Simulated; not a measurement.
Relaxation of C2H5ClSi2 (intended: SMILES [SiH3][SiH2]C#CCl; torsions set: H6-Si1-Si2-C3 = 0 deg). Method: PBE/def2-TZVP, restricted.

Input:
```yaml
crystal:
  periodic: [false, false, false]
  atoms:
    - { symbol: Si, position_ang: [-1.5879, -0.5863, 0.5497] }
    - { symbol: Si, position_ang: [0.6369, -0.6581, 0.3777] }
    - { symbol: C, position_ang: [1.2043, 0.7483, -0.6194] }
    - { symbol: C, position_ang: [1.5792, 1.6826, -1.2816] }
    - { symbol: Cl, position_ang: [2.116, 3.0223, -2.2311] }
    - { symbol: H, position_ang: [-2.0956, 0.5832, -0.1827] }
    - { symbol: H, position_ang: [-2.1607, -1.8123, -0.0255] }
    - { symbol: H, position_ang: [-1.966, -0.4831, 1.9668] }
    - { symbol: H, position_ang: [1.0384, -1.9143, -0.2724] }
    - { symbol: H, position_ang: [1.2353, -0.5822, 1.7185] }
basis:
  gaussian: { orbitals: def2-TZVP }
hamiltonian:
  xc: pbe
magnetization:
  spin_polarized: false
relax:
  f_tol: 0.004
  max_steps: 150
  escape_saddle: false
```

Output:

```
[...]
integrals: 0.14 GiB planned
1340 factors; their error is unknown
mean field: 0.85 GiB planned
mean field evaluation 1: about -30403.0534 eV, gradient 7.3e1 eV
mean field evaluation 2: about -30339.8617 eV, gradient 1.6e2 eV
mean field evaluation 4: about -30411.3358 eV, gradient 4.7e1 eV
mean field evaluation 8: about -30416.4347 eV, gradient 2.2e-1 eV
mean field evaluation 16: about -30416.4184 eV, gradient 3.3e-4 eV
mean field -30416.41844978 eV, -1117.7827610406 hartree, gradient 1.9e-5 eV, S^2 0.000000; 0 other end points of the search recorded, 0 dependent functions left out
the calculation of the forces begins
reference -30416.41849928 eV, -1117.7827628596 hartree; 31, 31 occupied and 172, 172 virtual orbitals, 1340 factors
relax step   1: F+E_penalty+E_count = -30416.41844978 eV  Δ(F+E_penalty+E_count) = +0.000e0 eV  max|allowed force component| = 3.141e0 eV/Å  Δτ_max = 0.0000 Å  (29 SCF iters, accepted)
these checks for a lower state are left out or cut short: starts, cluster_reference, orbital_swaps, neighbouring_geometries, increment
integrals: 0.14 GiB planned
1340 factors; their error is unknown
mean field: 0.84 GiB planned
mean field -30416.65472785 eV, -1117.7914440994 hartree, gradient 2.0e-5 eV, S^2 0.000000; 0 other end points of the search recorded, 0 dependent functions left out
the calculation of the forces begins
reference -30416.65477768 eV, -1117.7914459305 hartree; 31, 31 occupied and 172, 172 virtual orbitals, 1340 factors
relax step   2: F+E_penalty+E_count = -30416.65472785 eV  Δ(F+E_penalty+E_count) = -2.363e-1 eV  max|allowed force component| = 1.299e0 eV/Å  Δτ_max = 0.1142 Å  (31 SCF iters, accepted)
these checks for a lower state are left out or cut short: starts, cluster_reference, orbital_swaps, neighbouring_geometries, increment
integrals: 0.14 GiB planned
1340 factors; their error is unknown
mean field: 0.84 GiB planned
mean field evaluation 32: about -30416.7061 eV, gradient 2.2e-5 eV
mean field -30416.70608364 eV, -1117.7933313899 hartree, gradient 2.2e-5 eV, S^2 0.000000; 0 other end points of the search recorded, 0 dependent functions left out
the calculation of the forces begins
reference -30416.70613344 eV, -1117.7933332200 hartree; 31, 31 occupied and 172, 172 virtual orbitals, 1340 factors
relax step   3: F+E_penalty+E_count = -30416.70608364 eV  Δ(F+E_penalty+E_count) = -5.136e-2 eV  max|allowed force component| = 1.227e-1 eV/Å  Δτ_max = 0.0368 Å  (31 SCF iters, accepted)
these checks for a lower state are left out or cut short: starts, cluster_reference, orbital_swaps, neighbouring_geometries, increment
integrals: 0.14 GiB planned
1340 factors; their error is unknown
mean field: 0.85 GiB planned
mean field -30416.70704504 eV, -1117.7933667206 hartree, gradient 2.2e-5 eV, S^2 0.000000; 0 other end points of the search recorded, 0 dependent functions left out
the calculation of the forces begins
reference -30416.70709481 eV, -1117.7933685498 hartree; 31, 31 occupied and 172, 172 virtual orbitals, 1340 factors
relax step   4: F+E_penalty+E_count = -30416.70704504 eV  Δ(F+E_penalty+E_count) = -9.614e-4 eV  max|allowed force component| = 3.529e-2 eV/Å  Δτ_max = 0.0114 Å  (32 SCF iters, accepted)
these checks for a lower state are left out or cut short: starts, cluster_reference, orbital_swaps, neighbouring_geometries, increment
integrals: 0.14 GiB planned
1340 factors; their error is unknown
mean field: 0.84 GiB planned
mean field -30416.70717914 eV, -1117.7933716487 hartree, gradient 2.2e-5 eV, S^2 0.000000; 0 other end points of the search recorded, 0 dependent functions left out
the calculation of the forces begins
reference -30416.70722891 eV, -1117.7933734778 hartree; 31, 31 occupied and 172, 172 virtual orbitals, 1340 factors
relax step   5: F+E_penalty+E_count = -30416.70717914 eV  Δ(F+E_penalty+E_count) = -1.341e-4 eV  max|allowed force component| = 4.653e-2 eV/Å  Δτ_max = 0.0090 Å  (31 SCF iters, accepted)
these checks for a lower state are left out or cut short: starts, cluster_reference, orbital_swaps, neighbouring_geometries, increment
integrals: 0.14 GiB planned
1340 factors; their error is unknown
mean field: 0.85 GiB planned
mean field -30416.70734670 eV, -1117.7933778065 hartree, gradient 2.2e-5 eV, S^2 0.000000; 0 other end points of the search recorded, 0 dependent functions left out
the calculation of the forces begins
reference -30416.70739648 eV, -1117.7933796358 hartree; 31, 31 occupied and 172, 172 virtual orbitals, 1340 factors
relax step   6: F+E_penalty+E_count = -30416.70734670 eV  Δ(F+E_penalty+E_count) = -1.676e-4 eV  max|allowed force component| = 2.131e-2 eV/Å  Δτ_max = 0.0081 Å  (31 SCF iters, accepted)
these checks for a lower state are left out or cut short: starts, cluster_reference, orbital_swaps, neighbouring_geometries, increment
integrals: 0.14 GiB planned
1340 factors; their error is unknown
mean field: 0.84 GiB planned
mean field -30416.70738790 eV, -1117.7933793207 hartree, gradient 2.2e-5 eV, S^2 0.000000; 0 other end points of the search recorded, 0 dependent functions left out
the calculation of the forces begins
reference -30416.70743768 eV, -1117.7933811499 hartree; 31, 31 occupied and 172, 172 virtual orbitals, 1340 factors
relax step   7: F+E_penalty+E_count = -30416.70738790 eV  Δ(F+E_penalty+E_count) = -4.120e-5 eV  max|allowed force component| = 1.347e-3 eV/Å  Δτ_max = 0.0022 Å  (33 SCF iters, accepted)
integrals: 0.14 GiB planned
1340 factors; their error is unknown
mean field: 0.84 GiB planned
mean field evaluation 64: about -30402.4373 eV, gradient 7.6e1 eV
mean field -30416.70738790 eV, -1117.7933793207 hartree, gradient 3.6e-5 eV, S^2 0.000000; 1 other end points of the search recorded, 0 dependent functions left out
the calculation of the forces begins
reference -30416.70743768 eV, -1117.7933811499 hartree; 31, 31 occupied and 172, 172 virtual orbitals, 1340 factors
Total energy: -30416.70743768 eV, -1117.7933811499 hartree
Atom 0 at    -1.659975    -0.587931     0.557019 Å, force    -0.000134     0.000297    -0.000156 eV/Å
Atom 1 at     0.697428    -0.647994     0.365038 Å, force    -0.001347    -0.000749     0.000689 eV/Å
Atom 2 at     1.283134     0.759223    -0.634696 Å, force    -0.000051    -0.001015     0.000662 eV/Å
Atom 3 at     1.633134     1.717117    -1.310258 Å, force     0.000567     0.001111    -0.000825 eV/Å
Atom 4 at     2.110344     2.990769    -2.209669 Å, force     0.000078     0.000790    -0.000571 eV/Å
Atom 5 at    -2.211106     0.592840    -0.176145 Å, force     0.000245     0.000053     0.000014 eV/Å
Atom 6 at    -2.259158    -1.833777    -0.016622 Å, force     0.000060    -0.000240    -0.000253 eV/Å
Atom 7 at    -2.060982    -0.491687     1.995821 Å, force     0.000078    -0.000054     0.000340 eV/Å
Atom 8 at     1.134700    -1.921130    -0.288868 Å, force     0.000270    -0.000100     0.000134 eV/Å
Atom 9 at     1.332378    -0.577331     1.718379 Å, force     0.000233    -0.000093    -0.000034 eV/Å
Dipole moment:    -0.000230     0.062622    -0.041875 e Å
```

Vibrations at the relaxed geometry, end of the output:

```
Atom 1 at     0.697429    -0.647994     0.365038 Å, force    -0.001373    -0.000749     0.000693 eV/Å
Atom 2 at     1.283135     0.759223    -0.634696 Å, force    -0.000038    -0.001026     0.000668 eV/Å
Atom 3 at     1.633134     1.717117    -1.310258 Å, force     0.000540     0.001067    -0.000793 eV/Å
Atom 4 at     2.110344     2.990769    -2.209669 Å, force     0.000085     0.000834    -0.000601 eV/Å
Atom 5 at    -2.211106     0.592840    -0.176145 Å, force     0.000235     0.000067     0.000006 eV/Å
Atom 6 at    -2.259158    -1.833777    -0.016622 Å, force     0.000052    -0.000240    -0.000255 eV/Å
Atom 7 at    -2.060982    -0.491687     1.995821 Å, force     0.000070    -0.000050     0.000342 eV/Å
Atom 8 at     1.134700    -1.921130    -0.288868 Å, force     0.000275    -0.000101     0.000133 eV/Å
Atom 9 at     1.332378    -0.577331     1.718379 Å, force     0.000238    -0.000093    -0.000033 eV/Å
Dipole moment:    -0.000230     0.062622    -0.041875 e Å
Vibrations: -100.48 56.51 119.37 195.98 350.20 366.98 380.92 382.79 452.54 508.60 556.48 699.59 751.79 846.95 897.40 905.87 906.59 924.13 2148.02 2153.67 2155.14 2164.92 2168.68 2174.45 cm⁻¹, zero-point energy 1.380414 eV
```

Outcome: the intended bonds are there; first-order saddle, 100i cm⁻¹. The symmetry of the start probably held the run here. Following the imaginary mode down leads 4.34 kJ/mol lower, to a minimum (same bonds; Cs). Bonds are judged by distance (1.2 times the sum of covalent radii, 1.32 for bridging hydrogen, 1.5 where pieces are held stiffly; atoms across a flat four-ring of two O, N, S or halogen bridges, and doubly bridged s-block atoms, are not joined).
